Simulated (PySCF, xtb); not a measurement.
ethylene glycol cation (C2H6O2), SMILES OCCO (connectivity only; charge and spin as stated), charge +1, multiplicity 2.

Geometry optimised at r2SCAN-D4/def2-SVP. The spin state was assumed, not searched. One conformer was computed; it need not be the lowest.

The numbers are results of C-PCM-B3LYP/def2-SVP (PySCF), not measurements.

The values are the electrostatic part of the solvation free energy, E(continuum) − E(gas) at the gas-phase geometry, in a cavity of scaled van der Waals radii (PySCF's table); cavitation and dispersion terms are not included.

```tsv
solvent	ε	ΔG(elec) (kcal/mol)
water	78.36	[?]
cyclohexanone	15.62	-64.6
dimethylsulfoxide	46.83	-67.5
```

**Question.** What belongs in the gaps? (Estimate from the structure and the level; the computed values follow.)

**Answer.** 
- water, ΔG(elec) (kcal/mol): -68.1

For comparison, GFN2-xTB/ALPB(water) (xtb, at the GFN2-xTB geometry, all terms of that model) gives -70.8 kcal/mol.
